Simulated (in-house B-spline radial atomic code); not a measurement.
Whole-atom quantities along the 11-electron series, configuration [Ne] 3s1. Computed with a radial B-spline atomic code at the basis-set limit: non-relativistic Hartree-Fock, average of the configuration, point nuclei.

This level leaves out relativity, spin-orbit splitting included, which matters for heavy ions.

```json
{"ion": "U81+", "Z": "92", "E/Z² (Eh)": "-1.953", "Σ<r²> (bohr²)": "0.062852", "n(0)/Z³ (bohr⁻³)": "0.71256", "Lamb diamagnetic shielding (ppm)": "6542.56", "repulsion over attraction": "0.025064"}
{"ion": "Np82+", "Z": "93", "E/Z² (Eh)": "-1.9541", "Σ<r²> (bohr²)": "0.061432", "n(0)/Z³ (bohr⁻³)": "0.71272", "Lamb diamagnetic shielding (ppm)": "6615.53", "repulsion over attraction": "0.024799"}
{"ion": "Pu83+", "Z": "94", "E/Z² (Eh)": "-1.9551", "Σ<r²> (bohr²)": "0.06006", "n(0)/Z³ (bohr⁻³)": "0.71288", "Lamb diamagnetic shielding (ppm)": "6688.51", "repulsion over attraction": "0.02454"}
{"ion": "Am84+", "Z": "95", "E/Z² (Eh)": "-1.9561", "Σ<r²> (bohr²)": "0.058734", "n(0)/Z³ (bohr⁻³)": "0.71303", "Lamb diamagnetic shielding (ppm)": "6761.48", "repulsion over attraction": "0.024286"}
{"ion": "Cm85+", "Z": "96", "E/Z² (Eh)": "-1.9572", "Σ<r²> (bohr²)": "0.057451", "n(0)/Z³ (bohr⁻³)": "0.71318", "Lamb diamagnetic shielding (ppm)": "6834.46", "repulsion over attraction": "0.024037"}
{"ion": "Bk86+", "Z": "97", "E/Z² (Eh)": "-1.9582", "Σ<r²> (bohr²)": "0.056209", "n(0)/Z³ (bohr⁻³)": "0.71333", "Lamb diamagnetic shielding (ppm)": "6907.43", "repulsion over attraction": "0.023793"}
{"ion": "Cf87+", "Z": "98", "E/Z² (Eh)": "?", "Σ<r²> (bohr²)": "?", "n(0)/Z³ (bohr⁻³)": "?", "Lamb diamagnetic shielding (ppm)": "?", "repulsion over attraction": "?"}
{"ion": "Es88+", "Z": "99", "E/Z² (Eh)": "?", "Σ<r²> (bohr²)": "?", "n(0)/Z³ (bohr⁻³)": "?", "Lamb diamagnetic shielding (ppm)": "?", "repulsion over attraction": "?"}
{"ion": "Fm89+", "Z": "100", "E/Z² (Eh)": "?", "Σ<r²> (bohr²)": "?", "n(0)/Z³ (bohr⁻³)": "?", "Lamb diamagnetic shielding (ppm)": "?", "repulsion over attraction": "?"}
{"ion": "Md90+", "Z": "101", "E/Z² (Eh)": "-1.9619", "Σ<r²> (bohr²)": "0.051625", "n(0)/Z³ (bohr⁻³)": "0.7139", "Lamb diamagnetic shielding (ppm)": "7199.33", "repulsion over attraction": "0.022866"}
```

(1) Fill in the row of Cf87+.

(2) Fill in the row of Es88+.

(3) Fill in the row of Fm89+.

(4) With what power of Z does the column «Σ<r²> (bohr²)» change over this range?

Answers

(1) E/Z² (Eh): -1.9591; Σ<r²> (bohr²): 0.055008; n(0)/Z³ (bohr⁻³): 0.71348; Lamb diamagnetic shielding (ppm): 6980.4; repulsion over attraction: 0.023554.

(2) E/Z² (Eh): -1.9601; Σ<r²> (bohr²): 0.053844; n(0)/Z³ (bohr⁻³): 0.71362; Lamb diamagnetic shielding (ppm): 7053.38; repulsion over attraction: 0.02332.

(3) E/Z² (Eh): -1.961; Σ<r²> (bohr²): 0.052717; n(0)/Z³ (bohr⁻³): 0.71376; Lamb diamagnetic shielding (ppm): 7126.35; repulsion over attraction: 0.023091.

(4) A fit of the logarithm of its size against log Z from Z = 92 to 101 has slope -2.11. Unscreened non-relativistic hydrogenic orbitals would give -2.

Run times: 10 timed runs behind this took 0.03 to 0.04 s of wall time each (median 0.04 s), on one thread (processor not recorded).
